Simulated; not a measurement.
Species: neutral thorium. Configuration: [Rn] 6d1 7s2 6f1 (not the ground configuration). Calculated with a radial shooting solver on a logarithmic mesh with Libxc functionals: Dirac Kohn-Sham, PBE, spin-unpolarised, spherical densities, finite nucleus; open shells are shared between the two j in proportion to 2j + 1; Fermi nuclear charge, rms radius 5.7848 fm.

Unscreened Slater integrals over Kohn-Sham orbitals (hartree). Large and small components are both included.

| integral | value |
|---|---|
| F0(6f7/2,6f7/2) | 0.054995 |
| F2(6f7/2,6f7/2) | 0.030820 |
| F4(6f7/2,6f7/2) | 0.020723 |
| F6(6f7/2,6f7/2) | 0.015403 |
| F0(6f7/2,6f5/2) | 0.055041 |
| F2(6f7/2,6f5/2) | 0.030816 |
| F4(6f7/2,6f5/2) | 0.020712 |
| G2(6f7/2,6f5/2) | 0.030815 |
| G4(6f7/2,6f5/2) | 0.020712 |
| G6(6f7/2,6f5/2) | 0.015393 |
| F0(6f7/2,6d5/2) | 0.068991 |
| F2(6f7/2,6d5/2) | 0.0051645 |
| F4(6f7/2,6d5/2) | 0.0012220 |
| G1(6f7/2,6d5/2) | 0.00085312 |
| G3(6f7/2,6d5/2) | 0.00055453 |
| G5(6f7/2,6d5/2) | 0.00040005 |
| F0(6f7/2,6d3/2) | 0.069009 |
| F2(6f7/2,6d3/2) | 0.0048007 |
| G3(6f7/2,6d3/2) | 0.00046434 |
| G5(6f7/2,6d3/2) | 0.00033804 |
| F0(6f5/2,6f5/2) | 0.055088 |
| F2(6f5/2,6f5/2) | 0.030811 |
| F4(6f5/2,6f5/2) | 0.020702 |
| F0(6f5/2,6d5/2) | 0.069195 |
| F2(6f5/2,6d5/2) | 0.0052439 |
| F4(6f5/2,6d5/2) | 0.0012615 |
| G1(6f5/2,6d5/2) | 0.00092858 |
| G3(6f5/2,6d5/2) | 0.00059437 |
| G5(6f5/2,6d5/2) | 0.00042639 |
| F0(6f5/2,6d3/2) | 0.069213 |
| F2(6f5/2,6d3/2) | 0.0048749 |
| G1(6f5/2,6d3/2) | 0.00076300 |
| G3(6f5/2,6d3/2) | 0.00049902 |
| F0(6d5/2,6d5/2) | 0.31056 |
| F2(6d5/2,6d5/2) | 0.16433 |
| F4(6d5/2,6d5/2) | 0.10940 |
| F0(6d5/2,6d3/2) | 0.31675 |
| F2(6d5/2,6d3/2) | 0.16743 |
| G2(6d5/2,6d3/2) | 0.16711 |
| G4(6d5/2,6d3/2) | 0.11132 |
| F0(6d3/2,6d3/2) | 0.32342 |
| F2(6d3/2,6d3/2) | 0.17124 |

Timing: the calculation behind this took 0.26 s on one thread (processor not recorded).
